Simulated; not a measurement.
Isomers of C2H9AlSi, relaxed with PBE0-D4/def2-TZVP; electronic energies, one conformer each and not always the lowest. Functionals use def2-TZVPP; CBS adds triple-zeta CCSD(T) − MP2 to the MP2 limit of def2-TZVPP and def2-QZVPP.

(1) Order them by energy at frozen-core CCSD(T)/CBS, lowest first. (An estimate is asked.)
A. `[CH3][AlH][SiH2]C`
B. `CC[SiH2][AlH2]`
C. `C[SiH2][CH2][AlH2]`
D. `C[SiH](C)[AlH2]`

(2) How do r2SCAN-D4, B2PLYP, ωB97M-V, B3LYP-D4 place them (kJ/mol, against `C[SiH2][CH2][AlH2]`)? (Best estimate.)

Results:

(1) C (0.0 kJ/mol), A (13.1 kJ/mol), D (21.1 kJ/mol), B (66.4 kJ/mol).

(2) Computed: 
```csv
isomer,r2SCAN-D4,B2PLYP,ωB97M-V,B3LYP-D4
`CC[SiH2][AlH2]`,67.8,66.9,73.5,63.9
`[CH3][AlH][SiH2]C`,9.1,11.0,18.7,10.3
`C[SiH](C)[AlH2]`,19.0,20.7,26.8,18.4
```

B3LYP here is the variant with VWN-RPA as its local correlation; programs differ in this.

Wall-clock times of runs on species here: PBE0-D4/def2-TZVP vibrational analysis (2 runs), 2.6 to 3.6 min each. They ran on 4 threads (processor not recorded). Development build of the program.
